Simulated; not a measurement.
CH7NOSi2 can be A, `C=N[SiH2][SiH2]O`, or B, `C=N[SiH](O)[SiH3]`.

Isolated molecules relaxed with PBE0-D4/def2-TZVP; ΔE leaves out vibrations. CBS: MP2 limit from def2 TZ/QZ plus the TZ coupled-cluster correction, frozen cores. Functionals use def2-TZVPP. B3LYP here is the variant with VWN-RPA as its local correlation; programs differ in this. One conformer a species, not always the lowest.

Question: Which is lower in electronic energy at CCSD(T)/CBS, and by how much? (An estimate is asked.)

Answer: Computed: B, by 19.6 kJ/mol.

Question: Give E(B) − E(A) in kJ/mol with MP2/def2-TZVPP, CCSD(T)/def2-SVP, B3LYP-D4, PBE-D4, CCSD/def2-TZVPP, r2SCAN-D4, PBE0-D4. (Estimate.)

Answer: the program gave: MP2/def2-TZVPP -19.3, CCSD(T)/def2-SVP -18.5, B3LYP-D4 -19.8, PBE-D4 -18.4, CCSD/def2-TZVPP -20.8, r2SCAN-D4 -19.8, PBE0-D4 -19.4. None reverses the order clearly.

Question: Does the order hold for the free energy at 298.15 K (harmonic terms from PBE0-D4)? (An estimate is asked.)

Answer: Computed: Yes: G(B) − G(A) = -21.7 kJ/mol, for one conformer each. Modes under 60 cm⁻¹, often nearly free rotors, make the harmonic entropy too high.

Largest T1 diagnostic: 0.013.

Leaving LDA and LC-ωPBE aside and taking each functional with its dispersion term where it has one, the values, not all of them listed here, spread over 2.4 kJ/mol, from BHLYP-D4 to revPBE-D4.

Wall-clock times of runs on species here (12 atoms): revPBE-D4/def2-TZVPP single point (2 runs), 2 to 2.4 s each; PBE0-D4/def2-TZVPP single point (2 runs), 2.9 to 3.6 s each; B3LYP-D4/def2-TZVPP single point (2 runs), 4.4 to 6 s each; PBE0-D4/def2-TZVP vibrational analysis (2 runs), 2.4 to 3 min each. They ran on 4 threads of Arm Neoverse V1 or Intel Xeon at 2.8 GHz. The hosts were shared, and the program was a development build.
